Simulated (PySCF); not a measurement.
In(F)2(Cl)(SH2) (ClF2H2InS), SMILES S.[F][In]([F])[Cl] (of its parts, which are bonded in the computed structure), neutral, multiplicity 1.

The structure is a stationary point at PBE0-D3(BJ)/def2-SVP. The structure was generated by enumeration; whether it is a known compound was not checked. The def2 effective core potentials stand for the cores of In; spin–orbit coupling is left out.

Computed with IEF-PCM-B3LYP/def2-SVP (PySCF).

The values are the electrostatic part of the solvation free energy, E(continuum) − E(gas) at the gas-phase geometry, in a cavity of scaled van der Waals radii (PySCF's table); cavitation and dispersion terms are not included. A continuum can't describe solvent molecules that bind to the metal. In vacuum the orbital gap is 6.33 eV. The dipole moment in vacuum is 3.56 D.

Computed values in water (ε = 78.36), cyclohexanone (ε = 15.62), toluene (ε = 2.37):
| solvent | ε | ΔG(elec) (kcal/mol) | dipole (D) | gap (eV) |
|---|---|---|---|---|
| water | 78.36 | -12.1 | 4.30 | 6.35 |
| cyclohexanone | 15.62 | -11.2 | 4.25 | 6.36 |
| toluene | 2.37 | -5.9 | 3.93 | 6.40 |
